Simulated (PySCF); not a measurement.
Al2(mu-Br)2(Cl)4 (Al2Br2Cl4), SMILES [Cl][Al]([Br])[Cl].[Br][Al]([Cl])[Cl] (of the two monomers; the molecule is their bridged dimer), neutral, multiplicity 1.

Coordinates come from a PBE0-D3(BJ)/def2-SVP optimisation. The isomer is the one that the SMILES or the coordinates give; other isomers of the formula were not compared.

Level of theory: PBE/def2-SVP (PySCF).

Gas-phase values at a fixed geometry.

The total energy comes out as -7471.27117 hartree and the point group is C2v. The highest occupied level is -7.76 eV and the lowest empty level is -1.89 eV. The orbital gap comes out as 5.87 eV. The dipole moment comes out as 0.01 D, the quadrupole, principal values (traceless, Buckingham form, about the centre of nuclear charge) is -8.55, -5.04, 13.59 D·Å and the mean static polarisability is 108.2 bohr³ (16.03 Å³). The polarisability, principal values is 92.8, 108.2, 123.6 bohr³.
